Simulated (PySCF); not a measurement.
# Two-component Hartree-Fock for Ra(52+) (radium, charge +52)

Start: [Kr]. Calculated with PySCF 2.14 in an even-tempered Gaussian basis (18 s from 3.4 bohr⁻², ratio 2.6; 16 p from 4.4 bohr⁻², ratio 2.6; 11 d from 4.4 bohr⁻², ratio 2.6; 5 f from 4.6 bohr⁻², ratio 2.8): generalised Hartree-Fock with the X2C-1e Hamiltonian and a Gaussian nucleus; spin-orbit coupling (SO) screened by Boettger's factors.

```tsv
spinor shell	electrons	ε, screened SO (eV)	weight of nominal j (screened SO)	rms radius, screened SO (bohr)
1s1/2	2	-107288.1	1.000	0.0163
2s1/2	2	-22155.6	1.000	0.0660
2p1/2	2	-21417.5	1.000	0.0555
2p3/2	4	-18333.1	1.000	0.0645
3s1/2	2	-7557.1	1.000	0.166
3p1/2	2	-7230.9	1.000	0.158
3p3/2	4	-6494.3	1.000	0.175
3d3/2	4	-5985.9	1.000	0.152
3d5/2	6	-5832.5	1.000	0.156
4s1/2	2	-3548.8	1.000	0.337
4p1/2	2	-3396.2	1.000	0.331
4p3/2	4	-3155.3	1.000	0.356
```

```
   quantity   screened SO
E (hartree)  -22999.93954
        M_J             0
       ⟨J²⟩         0.000
       ⟨L²⟩         0.174
       ⟨S²⟩         0.174
```

Breit and QED terms are absent; they matter most for the inner s and p1/2 levels.

Densities and radii are taken from the X2C orbitals without a picture-change correction, which distorts them close to the nucleus.
